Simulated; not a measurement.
Cost and result up the ladder for GaMe2(AsH2) (C₂H₈AsGa) (12 atoms). The state is a singlet with charge 0. Geometry: PBE-D4/def2-SVP.

Cartesian coordinates in Å:
```
Ga -0.113 -0.127 -0.011
C -0.868 1.587 0.652
H -1.965 1.490 0.790
H -0.670 2.432 -0.037
H -0.439 1.832 1.646
C 0.856 -0.236 -1.741
H 1.259 -1.245 -1.952
H 1.693 0.493 -1.750
H 0.169 0.051 -2.565
As -0.555 -2.179 1.258
H 0.912 -2.625 1.111
H -0.278 -1.472 2.598
```

Hardware A = 2 threads of AMD EPYC 7R13 on a shared host; B = 2 threads of AMD EPYC 7R13 on a shared host and a share (18 GiB) of an NVIDIA H100 80GB HBM3. Times are rough, and most runs start from the orbitals of an earlier one. PBE0-D4/def2-TZVP serves as the yardstick here, not as an exact answer. Differences are given only for rows in sets of like size (and for xTB, whose basis is part of the method), since another set adds its own error. Binding counts from free atoms at the same level (Ga doublet, C triplet, H doublet, As quartet; other spins of the atoms weren't run), without zero-point energy or a counterpoise term.

Correlated methods freeze 20 core orbitals; core or outer-core shells of Ga, As are correlated, in sets that lack core-valence functions.

Correlated methods converge slowly with the basis.

```tsv
level	functions	wall time
PBE-D4/def2-SVP [A]	132	1.5 s
LDA (SPW92)/def2-TZVP [A]	206	1.6 s
CCSD(T)/def2-TZVP [B]	206	2.4 s
PBE-D4/def2-TZVP [A]	206	2.6 s
PBE0-D4/def2-SVP [A]	132	2.6 s
revPBE-D4/def2-TZVP [A]	206	2.6 s
PBE0-D4/def2-TZVP [A]	206	4.6 s
r2SCAN-D4/def2-TZVP [A]	206	4.7 s
HF/def2-TZVP (with forces) [A]	206	5.5 s
```

(1) Estimate what each level gives for the binding energy per atom (eV).

## Answers

(1) 
```csv
level,binding energy per atom (eV),difference from PBE0-D4/def2-TZVP (eV)
PBE-D4/def2-SVP [A],3.38,–
LDA (SPW92)/def2-TZVP [A],3.78,0.44
CCSD(T)/def2-TZVP [B],3.24,-0.10
PBE-D4/def2-TZVP [A],3.37,0.03
PBE0-D4/def2-SVP [A],3.35,–
revPBE-D4/def2-TZVP [A],3.30,-0.04
PBE0-D4/def2-TZVP [A],3.34,0.00
r2SCAN-D4/def2-TZVP [A],3.35,0.01
HF/def2-TZVP (with forces) [A],2.46,-0.88
```
